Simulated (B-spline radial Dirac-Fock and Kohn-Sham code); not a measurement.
Es³⁺ in Watson spheres of different radius

Calculated with a B-spline atomic structure program, using Dirac-Fock ΔSCF + Breit + QED. The ion, [Rn] 5f10, sits in a hollow sphere of charge Q = -3, a simple model of the Madelung potential. Inside the sphere an electron's potential energy is raised by the constant 14.40·|Q|/R eV, so binding energies fall by about that much as long as the orbitals stay inside.

```tsv
radius (Å)	14.40 |Q|/R (eV)	1s (eV)	2s (eV)	2p1/2 (eV)	2p3/2 (eV)	3s (eV)	3p1/2 (eV)	3p3/2 (eV)	3d3/2 (eV)	3d5/2 (eV)	4s (eV)	4p1/2 (eV)	4p3/2 (eV)	4d3/2 (eV)	4d5/2 (eV)	4f5/2 (eV)	4f7/2 (eV)	5s (eV)	5p1/2 (eV)	5p3/2 (eV)	5d3/2 (eV)	5d5/2 (eV)	5f (eV)	6s (eV)	6p1/2 (eV)	6p3/2 (eV)
1.6	27.00	138402.9	26802.7	25874.9	20393.4	6999.4	6577.5	5280.2	4629.9	4381.5	1899.5	1704.3	1350.8	1043.9	980.8	575.0	558.1	449.5	367.9	278.8	157.2	143.7	11.72	69.54	42.64	27.10
3	14.40	138415.3	26815.1	25887.3	20405.8	7011.9	6589.9	5292.6	4642.3	4393.9	1911.9	1716.7	1363.2	1056.3	993.2	587.4	570.5	461.9	380.3	291.2	169.6	156.2	24.15	82.00	55.09	39.54
```

From the smallest to the largest radius 1s moves by +12.4 eV, while the constant potential alone would give +12.6 eV; the difference comes from charge outside the sphere and its screening.
